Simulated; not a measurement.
Species: Lr3+. Configuration: [Rn] 5f14 (the NIST ground configuration). All-electron calculation, Dirac Kohn-Sham, PBE, spin-unpolarised, spherical densities, finite nucleus; Fermi nuclear charge, rms radius 5.95 fm (estimated from 0.836 A^(1/3) + 0.57 fm). Program: a radial shooting solver on a logarithmic mesh with Libxc functionals. Some entries of the table are withheld. Estimate them.

orbital  occ.  eigenvalue (eV)  <r^2> (bohr^2)
1s1/2       2        -153277.0       0.0001871
2s1/2       2        -29963.87        0.002700
2p1/2       2        -29066.38        0.001800
2p3/2       4        -22236.28        0.002952
3s1/2       2        -7843.304         0.01760
3p1/2       2        -7418.861         0.01557
3p3/2       4        -5799.455         0.02157
3d3/2       4        -5132.981             (1)
3d5/2       6        -4829.456             (2)
4s1/2       2        -2141.814         0.07984
4p1/2       2        -1941.135         0.07835
4p3/2       4        -1495.744          0.1035
4d3/2       4        -1180.198          0.1000
4d5/2       6        -1102.589          0.1075
4f5/2       6        -686.8233         0.09570
4f7/2       8        -664.8887         0.09912
5s1/2       2        -520.0930          0.3217
5p1/2       2        -435.3369          0.3401
5p3/2       4        -317.0933          0.4501
5d3/2       4        -193.2876             (3)
5d5/2       6        -175.9854             (4)
6s1/2       2         -95.8839           1.542
6p1/2       2         -69.9399           1.887
6p3/2       4         -51.2102           2.733
5f5/2       6         -38.6809           1.134
5f7/2       8         -36.0120           1.215

Answer. 
(1) 3d3/2 <r^2> (bohr^2): 0.01594
(2) 3d5/2 <r^2> (bohr^2): 0.01750
(3) 5d3/2 <r^2> (bohr^2): 0.5360
(4) 5d5/2 <r^2> (bohr^2): 0.5805

The run behind this took 0.16 s on one thread (processor not recorded).
